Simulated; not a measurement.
Pa2+, 89 electrons, occupied as [Rn] 5f2 6d1 (the NIST ground configuration). All-electron calculation, Dirac Kohn-Sham, BLYP, spin-unpolarised, spherical densities, point nucleus; open shells fill j = l - 1/2 first. Program: a radial shooting solver on a logarithmic mesh with Libxc functionals.

Unscreened Slater integrals over Kohn-Sham orbitals (cm^-1). Large and small components are both included. Empty in this configuration: 5f7/2.

| integral | value |
|---|---|
| F0(6d3/2,6d3/2) | 71153 |
| F2(6d3/2,6d3/2) | 37911 |
| F0(6d3/2,5f5/2) | 85514 |
| F2(6d3/2,5f5/2) | 31497 |
| G1(6d3/2,5f5/2) | 22902 |
| G3(6d3/2,5f5/2) | 16197 |
| F0(6d3/2,6p3/2) | 82089 |
| F2(6d3/2,6p3/2) | 39827 |
| G1(6d3/2,6p3/2) | 44994 |
| G3(6d3/2,6p3/2) | 28115 |
| F0(6d3/2,6p1/2) | 84615 |
| G1(6d3/2,6p1/2) | 35698 |
| F0(6d3/2,5f7/2) | 85025 |
| F2(6d3/2,5f7/2) | 32002 |
| G3(6d3/2,5f7/2) | 16962 |
| G5(6d3/2,5f7/2) | 12459 |
| F0(5f5/2,5f5/2) | 131000 |
| F2(5f5/2,5f5/2) | 63496 |
| F4(5f5/2,5f5/2) | 40786 |
| F0(5f5/2,6p3/2) | 112030 |
| F2(5f5/2,6p3/2) | 51602 |
| G2(5f5/2,6p3/2) | 37558 |
| G4(5f5/2,6p3/2) | 27099 |
| F0(5f5/2,6p1/2) | 121650 |
| G2(5f5/2,6p1/2) | 46775 |
| F0(5f5/2,5f7/2) | 129120 |
| F2(5f5/2,5f7/2) | 62463 |
| F4(5f5/2,5f7/2) | 40084 |
| G2(5f5/2,5f7/2) | 62406 |
| G4(5f5/2,5f7/2) | 40055 |
| G6(5f5/2,5f7/2) | 29144 |
| F0(6p3/2,6p3/2) | 102740 |
| F2(6p3/2,6p3/2) | 56185 |
| F0(6p3/2,6p1/2) | 108820 |
| G2(6p3/2,6p1/2) | 56365 |
| F0(6p3/2,5f7/2) | 110940 |
| F2(6p3/2,5f7/2) | 51643 |
| G2(6p3/2,5f7/2) | 38394 |
| G4(6p3/2,5f7/2) | 27570 |
| F0(6p1/2,6p1/2) | 116650 |
| F0(6p1/2,5f7/2) | 120260 |
| G4(6p1/2,5f7/2) | 33397 |
| F0(5f7/2,5f7/2) | 127310 |
| F2(5f7/2,5f7/2) | 61513 |
| F4(5f7/2,5f7/2) | 39445 |
| F6(5f7/2,5f7/2) | 28689 |

Timing: the calculation behind this took 0.23 s of wall time on one thread (processor not recorded).
